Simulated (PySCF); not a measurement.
Spectrum to structure. Method: PySCF 2.14.0, density-fitted response routines, TDDFT wB97X-D/def2-SVPD, vertical, gas phase, core orbitals frozen in the response. Geometries: GFN2-xTB, one conformer each.

```
state  ν̃ (cm⁻¹)       f  main configurations (H = HOMO, L = LUMO)
   S1      39070   0.252                                 H→L (95%)
   S2      42040  0.0018                               H→L+1 (94%)
   S3      48320   0.012                  H-1→L (81%), H-3→L (12%)
   S4      50360   0.094     H→L+2 (49%), H→L+3 (26%), H→L+4 (19%)
   S5      51450   0.023     H→L+2 (29%), H→L+3 (27%), H→L+5 (18%)
   S6      51800   0.044                             H-1→L+1 (86%)
   S7      53170   0.019                  H→L+4 (54%), H→L+3 (26%)
   S8      53690   0.020                  H-3→L (71%), H-1→L (13%)
```

Triplets computed (Tamm–Dancoff): 3.03, 4.96, 5.15 eV.

Question: Which candidate is it? All have the formula C4H8OSi2.
A. `O[SiH]1C=C[SiH2]C=C1`
B. `[SiH3]O[SiH]1C=CC=C1`
C. `O1[SiH2][SiH2]C(=C)C=C1`
D. `C1O[SiH2]C(=C)[SiH2]C=1`

Answer: C. Its S1 lies at 4.84 eV; the nearest of the others has S1 at 5.32 eV. S1 is HOMO→LUMO (95%). Löwdin shares by element: HOMO carbon 62% or more, oxygen 14% (atoms not listed hold the other 23%); LUMO carbon 57% or more, silicon 11% or more (atoms not listed hold the other 32%). At the same level the other candidates give, for their lowest levels:
- `[SiH3]O[SiH]1C=CC=C1`: 4.14 eV (f 0.042); 5.17 eV (f 0.002); 5.80 eV (f 0.006); 6.81 eV (f 0.000); 6.87 eV (f 0.010); T1 2.56 eV; HOMO -8.53, LUMO 0.03 eV
- `O[SiH]1C=C[SiH2]C=C1`: 5.32 eV (f 0.005); 5.81 eV (f 0.005); 6.16 eV (f 0.000); 6.54 eV (f 0.178); 6.74 eV (f 0.000); T1 4.20 eV; HOMO -9.55, LUMO 0.57 eV
- `C=C1[SiH2]C=CO[SiH2]1`: 5.34 eV (f 0.015); 5.56 eV (f 0.053); 6.42 eV (f 0.015); 6.55 eV (f 0.211); 6.68 eV (f 0.098); T1 4.12 eV; HOMO -8.80, LUMO 0.63 eV

Cost: 4 timed runs behind this (TDDFT wB97X-D/def2-SVPD; inputs of 15 atoms) took 28 to 74 s of wall time each, on one thread of various AMD EPYC, Arm Neoverse and Intel Xeon processors. The hosts were shared with other jobs.
